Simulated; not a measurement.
Input and output for C₂H₆ClInN (`[CH2][N](C)[InH][Cl]`) radical.

```yaml
crystal:
  periodic: [false, false, false]
  atoms:
    - {symbol: C, position_ang: [0.075315, 1.328653, 0.424895]}
    - {symbol: N, position_ang: [-0.077482, 0.099283, 0.187765]}
    - {symbol: C, position_ang: [-1.398520, -0.485058, 0.195847]}
    - {symbol: In, position_ang: [1.781224, -1.329532, -0.251925]}
    - {symbol: Cl, position_ang: [3.289621, 0.548472, -0.364050]}
    - {symbol: H, position_ang: [-0.776026, 1.978762, 0.644305]}
    - {symbol: H, position_ang: [1.080770, 1.744785, 0.403781]}
    - {symbol: H, position_ang: [-1.435157, -1.278180, 0.946189]}
    - {symbol: H, position_ang: [-2.177372, 0.253125, 0.409644]}
    - {symbol: H, position_ang: [-1.587818, -0.945259, -0.776438]}
    - {symbol: H, position_ang: [1.225444, -1.915062, -1.820014]}
basis:
  gaussian: {orbitals: def2-mTZVP}
magnetization: {spin_polarized: true, initial_magnetization: 1}
hamiltonian: {xc: {name: r2SCAN0}}
accuracy: high
```

```sh
$ dft run in.yaml --threads 2 --pin off --events-out ev --progress --plain --max-ram 22528MiB --backend cpu
```

It prints (some lines left out):

```
Functional definition: r2SCAN0
2844 factors; integrals over basis functions are off by at most 1.2e-8 eV
mean field evaluation 1: about -21343.3181 eV, gradient 4.7e1 eV
mean field evaluation 2: about -21284.7280 eV, gradient 1.0e2 eV
mean field evaluation 4: about -21356.6912 eV, gradient 1.2e1 eV
mean field evaluation 8: about -21357.3705 eV, gradient 5.8e-1 eV
mean field evaluation 16: about -21357.4166 eV, gradient 1.4e-2 eV
mean field evaluation 32: about -21357.4167 eV, gradient 1.8e-6 eV
mean field -21357.41665603 eV, -784.8705855321 hartree, gradient 3.0e-8 eV, S^2 0.757036; 0 other end points of the search recorded, 0 dependent functions left out
reference -21357.41666094 eV, -784.8705857127 hartree; 32, 31 occupied and 101, 102 virtual orbitals, 2844 factors
Total energy: -21357.41666094 eV, -784.8705857127 hartree
```

Hardware: 2 threads of an AMD EPYC 7R13 on a shared host. Wall time 28 s, peak host memory 1.2 GiB.
